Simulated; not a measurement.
Someone meant to run HF/6-31G on sulfolane (C₄H₈O₂S), singlet, geometry from GFN2-xTB.

Input for the program:
Input:
```yaml
crystal:
  periodic: [false, false, false]
  atoms:
    - {symbol: O, position_ang: [1.59952733, 0.87545052, -0.67687010]}
    - {symbol: S, position_ang: [0.60214094, 0.39875339, 0.24138734]}
    - {symbol: O, position_ang: [0.78650253, 0.70464053, 1.63338603]}
    - {symbol: C, position_ang: [-1.06639478, 0.92788654, -0.29957718]}
    - {symbol: C, position_ang: [-1.60702172, -0.31440064, -0.97277248]}
    - {symbol: C, position_ang: [-1.15076282, -1.51187602, -0.13277313]}
    - {symbol: C, position_ang: [0.35103521, -1.40161625, 0.01280255]}
    - {symbol: H, position_ang: [-1.61765612, 1.19700565, 0.59605374]}
    - {symbol: H, position_ang: [-0.96068093, 1.78115244, -0.95933744]}
    - {symbol: H, position_ang: [-2.69436558, -0.28881279, -1.05393113]}
    - {symbol: H, position_ang: [-1.18825946, -0.39722459, -1.97751409]}
    - {symbol: H, position_ang: [-1.44273338, -2.45088175, -0.60455652]}
    - {symbol: H, position_ang: [-1.61813355, -1.46124186, 0.85248222]}
    - {symbol: H, position_ang: [0.75341325, -1.91841049, 0.87624760]}
    - {symbol: H, position_ang: [0.88478642, -1.68233103, -0.88984786]}
basis:
  gaussian:
    orbitals: 6-31G
hamiltonian:
  xc: hf
magnetization: {spin_polarized: true, initial_magnetization: 1}
```

Output, abridged:

```
Error: a molecule whose nuclei and cores have a total charge of 64 cannot have a net charge of 0 together with 1 unpaired electrons
```

Why isn't this the intended calculation, and what should change?

initial_magnetization was given the multiplicity, not the unpaired electrons. The program stops before any SCF cycle: `Error: a molecule whose nuclei and cores have a total charge of 64 cannot have a net charge of 0 together with 1 unpaired electrons`. Mend: 0.
```diff
   xc: hf
-magnetization: {spin_polarized: true, initial_magnetization: 1}
```
The mended run converges to -702.92102 Eh.
